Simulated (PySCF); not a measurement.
Here is a job for PySCF.
```python
from pyscf import gto, scf, dft, solvent

mol = gto.Mole()
mol.atom = '''
    Si    1.257632   -0.040441    0.567171
    S    -0.362135   -0.172895   -0.826067
    C    -1.744298    0.342569    0.242197
    H     2.412749   -0.439643   -0.212168
    H     1.326087    1.336791    1.046303
    H     0.967070   -0.939341    1.680083
    H    -1.840039   -0.347147    1.075064
    H    -2.640788    0.314162   -0.367656
    H    -1.571989    1.352265    0.601869
'''
mol.basis = 'cc-pvdz'
mol.charge = 0
mol.spin = 0
mol.verbose = 4
mol.build()

mf = dft.RKS(mol)
mf.xc = 'pbe0'
mf = mf.PCM()
mf.with_solvent.method = 'IEF-PCM'
mf.with_solvent.eps = 2.3741
mf.with_solvent.lebedev_order = 41
mf.kernel()
```

Estimate the number of basis functions that PBE0/cc-pVDZ, IEF-PCM(toluene) in PySCF returns for this input.

80

Estimate the HOMO-LUMO gap that PBE0/cc-pVDZ, IEF-PCM(toluene) returns for this input.

7.23 eV

What dipole moment does PBE0/cc-pVDZ, IEF-PCM(toluene) give?

1.74 D

Estimate the Mulliken (on the basis functions themselves) charges in atom order that PBE0/cc-pVDZ, IEF-PCM(toluene) returns for this input.

Si1 0.25, S2 -0.23, C3 -0.18, H4 -0.03, H5 -0.04, H6 -0.04, H7 0.09, H8 0.09, H9 0.09

Estimate the HOMO energy that PBE0/cc-pVDZ, IEF-PCM(toluene) returns for this input.

-6.70 eV

What nuclear repulsion energy does PBE0/cc-pVDZ, IEF-PCM(toluene) give?

153.2010 Eh
